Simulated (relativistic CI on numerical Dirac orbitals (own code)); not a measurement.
## Electric-dipole transitions in Rg64+

Computed by Dirac-Coulomb-Breit CI, orbitals from a KLI potential per configuration, model QED (radiative potential, 1s self-energy scaled to tabulated hydrogen-like ionisation energies up to Z = 110 and extrapolated), unscaled Slater integrals (own radial code, finite nucleus).

Configuration list (outside the closed core [Ar] 3d10): 4s2.4p6.4d10.4f, 4s2.4p6.4d9.4f2, 4s2.4p5.4d10.4f2, 4s2.4p6.4d10.5s, 4s2.4p4.4d10.4f3, 4s2.4p6.4d10.5p, 4s.4p6.4d10.4f2, 4s2.4p6.4d9.4f.5s, 4s2.4p6.4d8.4f2.5s, 4s2.4p6.4d10.5d, 4s2.4p6.4d9.5s2, 4s2.4p6.4d9.4f.5p, 4s2.4p6.4d10.5f, 4p6.4d10.4f3, 4s2.4p6.4d9.5s.5p, 4s2.4p6.4d10.5g. Levels of other configurations are missing.

```tsv
λ vac (nm)	Lower	Upper	A (s⁻¹)	gf	Branching (%)
2.0989	4s2.4p6.4d10.4f 2F°_5/2 [1]	4s2.4p6.4d9.4f2 2F_5/2 [87]	1.66e+13	6.56e+00	99.9
2.1078	4s2.4p6.4d10.4f 2F°_7/2 [2]	4s2.4p6.4d9.4f2 2D_5/2 [106]	9.85e+12	3.94e+00	100.0
2.1102	4s2.4p6.4d10.4f 2F°_5/2 [1]	4s2.4p6.4d9.4f2 2D_3/2 [86]	1.21e+13	3.23e+00	100.0
2.1146	4s2.4p6.4d10.4f 2F°_7/2 [2]	4s2.4p6.4d9.4f2 2D_5/2 [105]	4.84e+12	1.95e+00	100.0
2.1203	4s2.4p6.4d10.4f 2F°_7/2 [2]	4s2.4p6.4d9.4f2 2F_7/2 [104]	1.55e+13	8.34e+00	99.9
2.1225	4s2.4p6.4d10.4f 2F°_5/2 [1]	4s2.4p6.4d9.4f2 2D_3/2 [85]	2.07e+12	5.59e-01	100.0
2.1379	4s2.4p6.4d10.4f 2F°_7/2 [2]	4s2.4p6.4d9.4f2 2G_9/2 [100]	9.15e+11	6.27e-01	100.0
2.1453	4s2.4p6.4d10.4f 2F°_7/2 [2]	4s2.4p6.4d9.4f2 2G_9/2 [99]	9.44e+12	6.51e+00	100.0
2.2047	4s2.4p6.4d10.4f 2F°_5/2 [1]	4s2.4p6.4d9.4f2 2G_7/2 [71]	6.47e+12	3.77e+00	100.0
2.3032	4s2.4p6.4d10.4f 2F°_5/2 [1]	4s2.4p6.4d9.4f2 4H_7/2 [68]	8.32e+11	5.29e-01	100.0
2.4382	4s2.4p6.4d9.4f2 4F_5/2 [3]	4s2.4p5.4d10.4f2 4G°_7/2 [112]	7.57e+11	5.40e-01	15.0
2.4554	4s2.4p6.4d9.4f2 4I_15/2 [52]	4s2.4p5.4d10.4f2 4H°_13/2 [147]	2.60e+12	3.29e+00	50.9
2.4556	4s2.4p6.4d9.4f2 2L_17/2 [23]	4s2.4p5.4d10.4f2 2K°_15/2 [129]	3.72e+12	5.38e+00	74.0
2.4565	4s2.4p6.4d9.4f2 4H_9/2 [7]	4s2.4p5.4d10.4f2 4H°_9/2 [115]	1.25e+12	1.13e+00	24.5
2.4566	4s2.4p6.4d9.4f2 2D_5/2 [8]	4s2.4p5.4d10.4f2 2D°_5/2 [116]	1.28e+12	6.94e-01	25.3
2.4577	4s2.4p6.4d9.4f2 2K_15/2 [36]	4s2.4p5.4d10.4f2 2I°_13/2 [140]	2.61e+12	3.30e+00	50.6
2.4598	4s2.4p6.4d9.4f2 4I_13/2 [25]	4s2.4p5.4d10.4f2 4H°_11/2 [128]	2.81e+12	3.05e+00	55.0
2.4604	4s2.4p6.4d9.4f2 2K_13/2 [6]	4s2.4p5.4d10.4f2 2I°_11/2 [113]	3.83e+12	4.18e+00	75.5
2.4611	4s2.4p6.4d9.4f2 4G_7/2 [5]	4s2.4p5.4d10.4f2 4G°_7/2 [112]	1.60e+12	1.16e+00	31.8
2.4616	4s2.4p6.4d9.4f2 4K_17/2 [47]	4s2.4p5.4d10.4f2 4I°_15/2 [144]	3.69e+12	5.37e+00	73.5
2.4620	4s2.4p6.4d9.4f2 4K_15/2 [16]	4s2.4p5.4d10.4f2 4I°_13/2 [123]	3.75e+12	4.77e+00	74.2
2.4673	4s2.4p6.4d9.4f2 4I_11/2 [9]	4s2.4p5.4d10.4f2 4H°_9/2 [115]	2.79e+12	2.55e+00	54.8
2.4679	4s2.4p6.4d9.4f2 4H_13/2 [21]	4s2.4p5.4d10.4f2 4G°_11/2 [125]	3.46e+12	3.79e+00	68.5
2.4699	4s2.4p6.4d9.4f2 4F_5/2 [3]	4s2.4p5.4d10.4f2 4G°_5/2 [111]	1.63e+12	8.92e-01	32.7
2.4709	4s2.4p6.4d9.4f2 4H_13/2 [49]	4s2.4p5.4d10.4f2 4G°_11/2 [145]	3.31e+12	3.64e+00	66.3
2.4710	4s2.4p6.4d9.4f2 2H_11/2 [26]	4s2.4p5.4d10.4f2 2H°_9/2 [127]	1.85e+12	1.69e+00	36.7
2.4723	4s2.4p6.4d9.4f2 4G_9/2 [17]	4s2.4p5.4d10.4f2 4G°_7/2 [121]	1.72e+12	1.26e+00	34.6
2.4733	4s2.4p6.4d9.4f2 4F_3/2 [4]	4s2.4p5.4d10.4f2 4G°_5/2 [111]	1.82e+12	1.00e+00	36.6
2.4746	4s2.4p6.4d9.4f2 4F_9/2 [37]	4s2.4p5.4d10.4f2 4D°_7/2 [137]	2.85e+12	2.09e+00	55.8
2.4752	4s2.4p6.4d9.4f2 2D_5/2 [8]	4s2.4p5.4d10.4f2 4D°_3/2 [114]	2.03e+12	7.44e-01	40.5
2.4753	4s2.4p6.4d9.4f2 2D_5/2 [14]	4s2.4p5.4d10.4f2 2P°_3/2 [120]	4.47e+12	1.64e+00	87.9
2.4759	4s2.4p6.4d9.4f2 2H_9/2 [13]	4s2.4p5.4d10.4f2 2G°_7/2 [118]	3.48e+12	2.56e+00	68.3
2.4808	4s2.4p6.4d9.4f2 4G_7/2 [10]	4s2.4p5.4d10.4f2 2D°_5/2 [116]	2.43e+12	1.35e+00	48.1
2.4811	4s2.4p6.4d9.4f2 4H_11/2 [32]	4s2.4p5.4d10.4f2 4G°_9/2 [130]	2.19e+12	2.02e+00	43.1
2.4840	4s2.4p6.4d9.4f2 4H_11/2 [19]	4s2.4p5.4d10.4f2 4G°_9/2 [122]	2.32e+12	2.14e+00	46.5
2.4840	4s2.4p6.4d9.4f2 4H_9/2 [7]	4s2.4p5.4d10.4f2 4G°_7/2 [112]	2.08e+12	1.54e+00	41.3
2.4855	4s2.4p6.4d9.4f2 4I_11/2 [9]	4s2.4p5.4d10.4f2 2I°_11/2 [113]	8.95e+11	9.95e-01	17.6
2.4933	4s2.4p6.4d9.4f2 4G_7/2 [5]	4s2.4p5.4d10.4f2 4G°_5/2 [111]	1.13e+12	6.32e-01	22.7
2.6363	4s2.4p6.4d10.4f 2F°_5/2 [1]	4s2.4p6.4d9.4f2 2G_7/2 [46]	2.90e+12	2.42e+00	100.0
2.6399	4s2.4p6.4d10.4f 2F°_5/2 [1]	4s2.4p6.4d9.4f2 2D_3/2 [45]	2.30e+12	9.61e-01	100.0
2.6448	4s2.4p6.4d10.4f 2F°_7/2 [2]	4s2.4p6.4d9.4f2 2D_5/2 [64]	1.39e+12	8.72e-01	99.8
2.6609	4s2.4p6.4d10.4f 2F°_7/2 [2]	4s2.4p6.4d9.4f2 2D_5/2 [63]	7.31e+11	4.66e-01	99.9
2.6719	4s2.4p6.4d10.4f 2F°_7/2 [2]	4s2.4p6.4d9.4f2 4F_7/2 [62]	2.12e+12	1.81e+00	98.7
2.6951	4s2.4p6.4d10.4f 2F°_5/2 [1]	4s2.4p6.4d9.4f2 4G_5/2 [44]	1.68e+12	1.10e+00	99.9
2.7101	4s2.4p6.4d10.4f 2F°_7/2 [2]	4s2.4p6.4d9.4f2 2H_9/2 [61]	1.26e+12	1.38e+00	100.0
```

Terms are leading LS components. Brackets give the number of a level in order of energy, since labels repeat. The list gives strong lines, with weight on those to low levels, without lines whose two gauges differ by over a factor of 2.5, among the lowest 200 of 1911 levels, so that lines to higher ones, which can be the strongest, are missing. Levels whose partners in the same complex of configurations lie outside the list can be far off, and so can their lines. Rates are taken at the computed energies, electric ones in the length gauge.

At this charge energies of transitions that change n are usually good to better than 1 %, and those within a shell (Δn = 0) to a few per cent.

LS names give the leading component of a level, which can be under half, so a name can repeat, a term be missing and a line seem to break the LS rules.

Timing: the run behind this took 2.5 s of wall time on one thread (processor not recorded).
